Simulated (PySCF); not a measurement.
The aim was a calculation of lithium fluoride (FLi), singlet, geometry from GFN2-xTB (such geometries of metal compounds can be far from the true shape) with HF/aug-cc-pVDZ in PySCF.

Input for PySCF:
```python
from pyscf import gto, scf

mol = gto.Mole()
mol.atom = '''
Li   -0.00000000   -0.00000000   -1.14043347
F     0.00000000    0.00000000
'''
mol.basis = 'aug-cc-pvdz'
mol.verbose = 4
mol.build()

mf = scf.RHF(mol)
mf.kernel()
```

What the program printed (banner, timings and long lists left out):

```
Traceback (most recent call last):
  File "input.py", line 10, in <module>
  File "site-packages/pyscf/gto/mole.py", line 2558, in build
  File "site-packages/pyscf/gto/mole.py", line 394, in format_atom
  File "site-packages/pyscf/gto/mole.py", line 394, in <listcomp>
  File "site-packages/pyscf/gto/mole.py", line 372, in str2atm
ValueError: Coordinates error in F     0.00000000    0.00000000
```

Q: What went wrong, and how is it mended?

A: The z coordinate of atom 2 was lost. The program stops before any SCF cycle: `ValueError: Coordinates error in F     0.00000000    0.00000000`. Mend: give three coordinates.
```diff
-F     0.00000000    0.00000000
+    F     0.00000000    0.00000000    0.38014449
 '''
```
The mended run converges to -106.95616 Eh.
